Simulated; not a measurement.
Reaction (formal exchange of groups at a C–Si bond): `FC[SiH2]CI` + `[F][InH2]` → `[F][InH][CH2]I` + `FC[SiH3]`

Computed with an electronic-structure code on PBE0-D4/def2-TZVP structures; ΔE is electronic, products minus reactants. CBS: MP2 limit from def2 TZ/QZ plus the TZ coupled-cluster correction, frozen cores. Functionals use def2-TZVPP. def2 core potentials past Kr. For I, In outer-core shells are correlated without core-valence functions, which leaves a few kJ/mol of doubt a bond. Each species was taken in one conformer, which may not be the lowest.

| species | ωB97X-V energy (Eh) |
| --- | --- |
| `FC[SiH2]CI` | -766.83403 |
| `[F][InH2]` | -291.17655 |
| `[F][InH][CH2]I` | -627.59723 |
| `FC[SiH3]` | -430.40574 |

Problem. Work out ΔE.

Solution. ΔE = (-627.59723) + (-430.40574) − (-766.83403) − (-291.17655) = 0.00761 Eh = +20.0 kJ/mol. CCSD(T)/CBS gives +10.0 kJ/mol.

Largest T1 diagnostic among the species: 0.016.

The D4 term adds +6.4 kJ/mol with B3LYP and +3.7 kJ/mol with PBE0; it sums over pairs of atoms, weighted by their polarisabilities, and B3LYP, whose exchange is more repulsive, gets the larger term. In def2-TZVPP, CCSD(T) changes the Hartree–Fock value by −4.3 kJ/mol (the triples alone add −1.3 kJ/mol) and MP2 changes it by −7.2 kJ/mol.

B3LYP here is the variant with VWN-RPA as its local correlation; programs differ in this.

Wall-clock times of runs on species here (4 to 11 atoms): PBE0-D4/def2-TZVPP single point (4 runs), 0.9 to 5.5 s each; PBE0-D4/def2-TZVP vibrational analysis (3 runs), 18 s to 3.4 min each. They ran on 2 threads of various AMD EPYC and Arm Neoverse processors (where recorded). Some hosts were shared, so the times are rough. The program was a development build.
